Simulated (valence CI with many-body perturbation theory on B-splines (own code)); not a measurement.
Ds XLVII: one-electron terms

Level of theory: valence CI with perturbative core correlation (CI+MBPT): four valence electrons over a frozen Dirac-Fock core [Kr] 4d10 4f14, a basis of 11 s, 11 p, 9 d, 7 f, 5 g, 2 h, 1 i functions for each j, with the one-electron correlation potential Σ1, the two-electron term Σ2, the three-electron term Σ3, Breit, model QED; selected CI, second order for the rest (own B-spline code, finite nucleus).

No measured spectrum was set against this ion. As an estimate, large intervals hold to a few tenths of a per cent, small ones and those within an open d or f shell to about a per cent. The list stops below the first excitations out of the core. The start configuration was taken from a lighter ion of the sequence.

These are the spectroscopic orbitals of the CI (the correlating ones are not listed), shaped by the core and the other valence electrons. h is the expectation value of the core's Dirac-Fock operator, without the valence repulsion; Σ1 is computed up to l = 3 at one energy for each symmetry, that of its lowest orbital but kept below the first core excitation, so for empty shells it is not the orbital's own correlation shift; Breit and QED include the response of the core.

| Orbital | h (hartree) | Σ1 (cm⁻¹) | Breit (cm⁻¹) | QED (cm⁻¹) | ⟨r⟩ (bohr) |
| --- | --- | --- | --- | --- | --- |
| 5s1/2 | -87.857 | -28492 | 23749 | 17139 | 0.4391 |
| 6s1/2 | -54.409 | -10066 | 10977 | 8072 | 0.7099 |
| 7s1/2 | -37.127 | -4916 | 5898 | 4441 | 1.045 |
| 8s1/2 | -26.971 | -2835 | 3596 | 2722 | 1.442 |
| 5p1/2 | -83.838 | -29355 | 35976 | 3646 | 0.4424 |
| 6p1/2 | -52.337 | -10399 | 16745 | 1719 | 0.7216 |
| 7p1/2 | -35.928 | -5166 | 9018 | 963 | 1.062 |
| 8p1/2 | -26.217 | -3005 | 5556 | 596 | 1.466 |
| 5p3/2 | -74.67 | -20340 | 14788 | 3691 | 0.4999 |
| 6p3/2 | -47.816 | -8063 | 7247 | 1830 | 0.7925 |
| 7p3/2 | -33.341 | -4211 | 4907 | 1054 | 1.147 |
| 8p3/2 | -24.594 | -2520 | 3082 | 664 | 1.565 |
| 5d3/2 | -68.586 | -18979 | 12659 | -499 | 0.5079 |
| 6d3/2 | -44.606 | -7960 | 6388 | -239 | 0.8138 |
| 7d3/2 | -31.445 | -4298 | 3742 | -136 | 1.181 |
| 5d5/2 | -66.993 | -17250 | 8457 | 144 | 0.5217 |
| 6d5/2 | -43.785 | -7364 | 4255 | 84.3 | 0.8303 |
| 7d5/2 | -30.961 | -4000 | 2558 | 53.0 | 1.200 |
| 5f5/2 | -59.629 | -15974 | 4736 | -673 | 0.5272 |
| 6f5/2 | -39.971 | -7052 | 2561 | -355 | 0.8520 |
| 5f7/2 | -59.176 | -15163 | 2540 | -370 | 0.5325 |
| 6f7/2 | -39.727 | -6669 | 1302 | -193 | 0.8581 |
| 5g7/2 | -52.241 |  | 1374 | -194 | 0.5198 |
| 5g9/2 | -52.159 |  | 218 | -101 | 0.5216 |

Among the shells of the start configuration 5s2 5p2, Σ1 is largest in size for 5p1/2, where it is 0.16 % of h.

Lowest root of each symmetry, sizes in configuration state functions:

| J | Parity | Roots | Reference | Variational | Second order | Change by selected CI (cm⁻¹) | Change by second order (cm⁻¹) |
| --- | --- | --- | --- | --- | --- | --- | --- |
| 0 | even | 2 | 33 | 4387 | 44681 | -8038 | -3 |
| 1 | even | 2 | 65 | 11688 | 92249 | -6752 | -8 |
| 2 | even | 2 | 95 | 12500 | 160186 | -7287 | -10 |
| 1 | odd | 2 | 63 | 12256 | 125354 | -8071 | -10 |
| 2 | odd | 2 | 76 | 14883 | 150349 | -6533 | -14 |

The calculation behind this took 2.2 min on one thread of Intel Xeon Platinum 8259CL (Skylake/Cascade Lake). The host was shared with other jobs.
